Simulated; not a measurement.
C₄H₈Cu⁻, that is Cu(C2H4)2 with one electron more. The state is a triplet with charge -1. Geometry B3LYP-D4/def2-SVP, that of the neutral doublet; atoms count from 1.

```tsv
atom	x (Å)	y (Å)	z (Å)
Cu1	0.000	0.001	0.000
C2	0.224	0.402	1.993
C3	0.862	1.397	1.220
H4	-0.762	0.584	2.432
H5	0.805	-0.403	2.455
H6	1.947	1.378	1.072
H7	0.380	2.365	1.050
C8	-0.225	-0.402	-1.993
C9	-0.862	-1.397	-1.220
H10	-0.806	0.403	-2.455
H11	0.761	-0.584	-2.433
H12	-0.379	-2.365	-1.049
H13	-1.947	-1.378	-1.071
```

The highest occupied level of the charge -1 triplet lies above zero (up to 2.23 eV). By energy differences it is unbound by 1.18 eV (vertical, to the charge 0 doublet, at PBE0-D4/def2-TZVPD) and held by the finite basis. At PBE0-D4/def2-TZVPD a singlet of charge -1 lies 1.39 eV below the triplet at the same geometry.

Q: Estimate the Mulliken populations from the PBE0/def2-TZVPD orbitals of the program.

A: 
```tsv
atom	charge (e)	spin (α − β)	d electrons
Cu1	-1.90	1.52	9.59
C2	-0.94	0.92	–
C3	-0.94	0.92	–
H4	0.58	-0.40	–
H5	0.58	-0.40	–
H6	0.58	-0.40	–
H7	0.58	-0.40	–
C8	-0.94	0.92	–
C9	-0.94	0.92	–
H10	0.58	-0.40	–
H11	0.58	-0.40	–
H12	0.58	-0.40	–
H13	0.58	-0.40	–
```
Mulliken values and Mayer orders depend strongly on the basis. With diffuse functions, as here, like atoms can get unlike values, and bond orders can come out too low or too high.

Q: Where does the spin sit?

A: Summed by element: Cu 1.52, C 3.67, H -3.19, of 2 unpaired in all. Largest on single atoms: Cu1 1.52, C2 0.92, C9 0.92.

Q: And the Mayer bond orders between bonded heavy atoms (over 0.3)?

A: Cu1–C2 2.31 (2.05 Å); Cu1–C3 2.30 (2.05 Å); Cu1–C8 2.30 (2.05 Å); Cu1–C9 2.31 (2.05 Å); C2–C3 2.50 (1.41 Å); C8–C9 2.50 (1.41 Å). Values over 0.3 also appear between atoms too far apart for a bond (C2–C8 1.02 at 4.09 Å; C2–C9 0.79 at 3.84 Å; C3–C8 0.80 at 3.84 Å; C3–C9 1.02 at 4.09 Å); they arise where an orbital or an unpaired electron spreads over both atoms.
